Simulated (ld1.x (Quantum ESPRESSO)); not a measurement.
**Building the PAW potential for chromium (Cr) (PBE, scalar-relativistic).**

Input for ld1.x (Quantum ESPRESSO) 7.5:

```
&input
   title='Cr', zed=24., rel=1, dft='PBE', iswitch=3,
   config='[Ar] 3d3 4s0 4p0',
   nld=3, rlderiv=1.70, eminld=-10.0, emaxld=5.0, deld=0.04
 /
 &inputp
   pseudotype=3, lpaw=.true., tm=.true., lloc=-1, rcloc=1.05,
   nlcc=.true., new_core_ps=.true.,
   which_augfun='PSQ', rmatch_augfun_nc=.true.,
   file_pseudopw='Cr.UPF', file_wfcaegen='ae.wfc', file_wfcncgen='nc.wfc', file_beta='beta', file_chi='chi', file_wfcusgen='us.wfc'
 /
6
3S  1  0   2.00   0.00  1.15  1.35  0.0
4S  2  0   0.00   0.00  1.15  1.35  0.0
3P  2  1   6.00   0.00  1.45  1.55  0.0
4P  3  1   0.00   0.00  1.45  1.55  0.0
3D  3  2   3.00   0.00  1.00  1.05  0.0
3D  3  2   0.00  -0.80  1.00  1.05  0.0
 &test
   configts(1)='3s2 3p6 3d3 4s0 4p0'
 /
```

Command:

```bash
ld1.x < Cr.in > Cr.out
```

Output (shortened: banner, matrices, multipoles, cross overlaps and the repeated all-electron block are left out):

```
Program LD1 v.7.5
     --------------------------- All-electron run ----------------------------

     Cr
     scalar relativistic calculation

     atomic number is 24.00
     dft =PBE   lsd =0 sic =0 latt =0  beta=0.20 tr2=1.0E-14
     Exchange-correlation= PBE
                           (   1   4   3   4   0   0   0)
     mesh =1183 r(mesh) =  99.18097 a.u. xmin = -7.00 dx = 0.01250
     1 Ry =  13.60569312 eV, c = 137.03599908

     n l     nl                  e(Ry)          e(Ha)          e(eV)
     1 0     1S 1( 2.00)      -435.1553      -217.5777     -5920.5897
     2 0     2S 1( 2.00)       -52.0102       -26.0051      -707.6343
     2 1     2P 1( 6.00)       -44.1806       -22.0903      -601.1072
     3 0     3S 1( 2.00)        -8.2842        -4.1421      -112.7127
     3 1     3P 1( 6.00)        -6.1549        -3.0775       -83.7420
     3 2     3D 1( 3.00)        -2.8753        -1.4377       -39.1208
     4 0     4S 1( 0.00)        -2.1308        -1.0654       -28.9915
     4 1     4P 1( 0.00)        -1.6650        -0.8325       -22.6541

     final scf error:  7.3E-15 reached in  20 iterations

     Etot =   -2097.111372 Ry,   -1048.555686 Ha,  -28532.653769 eV

     Ekin =    2118.531115 Ry,    1059.265558 Ha,   28824.084223 eV
     Encl =   -4944.291719 Ry,   -2472.145859 Ha,  -67270.515838 eV
     Eh   =     823.731487 Ry,     411.865743 Ha,   11207.437824 eV
     Exc  =     -95.082255 Ry,     -47.541127 Ha,   -1293.659979 eV

     normalization and overlap integrals

     s(1S/1S) =  1.000000  <r> =   0.0636  <r2> =    0.0054  r(max) =   0.0417
     s(2S/2S) =  1.000000  <r> =   0.2931  <r2> =    0.1015  r(max) =   0.2428
     s(2P/2P) =  1.000000  <r> =   0.2599  <r2> =    0.0831  r(max) =   0.1988
     s(3S/3S) =  1.000000  <r> =   0.8879  <r2> =    0.9074  r(max) =   0.7764
     s(3P/3P) =  1.000000  <r> =   0.9381  <r2> =    1.0318  r(max) =   0.7862
     s(3D/3D) =  1.000000  <r> =   1.1076  <r2> =    1.5322  r(max) =   0.7961
     s(4S/4S) =  1.000000  <r> =   2.4212  <r2> =    6.5953  r(max) =   2.1912
     s(4P/4P) =  1.000000  <r> =   2.7504  <r2> =    8.5421  r(max) =   2.4829

     ------------------------ End of All-electron run ------------------------

     --------------------- Generating PAW atomic setup --------------------

      Generating local potential from pseudized AE potential:
      Matching radius rcloc =   1.0500

      Local pseudo, rcloc= 1.048 Estimated cut-off energy=    21.47 Ry

      Computing core charge for nlcc:

       r > 0.45 : true rho core
      Core charge pseudized with two Bessel functions
      Integrated core pseudo-charge :   6.72
      Wfc-us  3S rcutus= 1.346  Estimated cut-off energy=    29.32 Ry
      Wfc-us  4S rcutus= 1.346  Estimated cut-off energy=    59.03 Ry
      Wfc-us  3P rcutus= 1.564  Estimated cut-off energy=    34.66 Ry
      Wfc-us  4P rcutus= 1.564  Estimated cut-off energy=    65.75 Ry
      Wfc-us  3D rcutus= 1.048  Estimated cut-off energy=   102.96 Ry
      Wfc-us  3D rcutus= 1.048  Estimated cut-off energy=   111.42 Ry

     Required augmentation: PSQ   radius:    1.550000

     Q pseudized with Bessel functions
     Expected ecutrho=     432.1663 due to l1=  2   l2=  2

     Estimated PAW energy = -243.578181 Ryd

     ------------------- End of pseudopotential generation -------------------

     Computing logarithmic derivative in   1.69590
     Computing logarithmic derivative in   1.69590
     Computing the partial wave expansion
     R is outside the sphere for l=    0 j= 0.00
     R is outside the sphere for l=    0 j= 0.00
     R is outside the sphere for l=    1 j= 0.00
     R is outside the sphere for l=    1 j= 0.00
     R is outside the sphere for l=    2 j= 0.00
     R is outside the sphere for l=    2 j= 0.00

     ---------------------- Testing the pseudopotential ----------------------

     Cr
     scalar relativistic calculation

     atomic number is 24.00   valence charge is 14.00
     dft = SLA  PW   PBX  PBC   lsd =0 sic =0 latt =0  beta=0.20 tr2=1.0E-14
     mesh =1183 r(mesh) =  99.18097 xmin = -7.00 dx = 0.01250

     n l     nl             e AE (Ry)        e PS (Ry)    De AE-PS (Ry)
     1 0     3S   1( 2.00)       -8.28423       -8.28423       -0.00000
     2 1     3P   1( 6.00)       -6.15492       -6.15493        0.00000
     3 2     3D   1( 3.00)       -2.87533       -2.87534        0.00001
     2 0     4S   1( 0.00)       -2.13084       -2.13083       -0.00001
     3 1     4P   1( 0.00)       -1.66504       -1.66503       -0.00001

     eps = 7.1E-16  iter = 11

     Etot =   -2097.111372 Ry,   -1048.555686 Ha,  -28532.653769 eV
     Etotps =  -243.578182 Ry,    -121.789091 Ha,   -3314.049991 eV

     Ekin =     195.938874 Ry,      97.969437 Ha,    2665.884185 eV
     Encl =    -457.225639 Ry,    -228.612820 Ha,   -6220.871733 eV
     Ehrt =     112.790836 Ry,      56.395418 Ha,    1534.597507 eV
     Ecxc =     -95.082253 Ry,     -47.541126 Ha,   -1293.659951 eV
     (Ecc =     -29.971683 Ry,     -14.985842 Ha,    -407.785523 eV)

     ---------------------- End of pseudopotential test ----------------------
```

The ghost test of this file was not conclusive. Its overlap operator is not positive definite in a basis up to 400 Ry (lowest eigenvalue p -0.49), so the file is unfit for use: the generalised eigenproblem breaks down once the basis is large enough, and its test numbers describe a broken file.

Generation and configuration tests took about 0.94 s on one core of a shared server CPU.
